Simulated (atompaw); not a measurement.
# chlorine (Cl): PAW (atompaw) pseudisation with LDA (PW92), non-relativistic reference atom.

* Element: chlorine
* Generator: atompaw 4.2.0.5
* Type: PAW
* Functional: LDA (PW92)
* Relativity: non-relativistic
* Frozen core: [Ne]
* Valence charge: 7
* Reference configuration: 3s2 3p5
* Partial waves: 3s (bound): rc 1.65 bohr; 3s channel at -1.2 Ry: rc 1.30 bohr; 3p (bound): rc 1.65 bohr; 3p channel at 3.35 Ry: rc 1.65 bohr
* Local potential: troulliermartins scheme with l = 2 at 0 Ry, radius 1.30 bohr
* Core correction: smooth core density matched at 1.30 bohr
* Augmentation charge: sinc compensation charge, radius 1.65 bohr; PAW radius 1.65 bohr; waves and projectors: custom rrkj gramschmidtortho

(1) Is a potential produced?

Answers

(1) No. atompaw 4.2.0.5 stopped with "atompaw: The overlap operator has at least one negative eigenvalue!": the overlap operator built from these waves and projectors is not positive definite.

Run time: the atompaw run behind this lasted 0.21 s of wall time on one thread (processor not recorded).
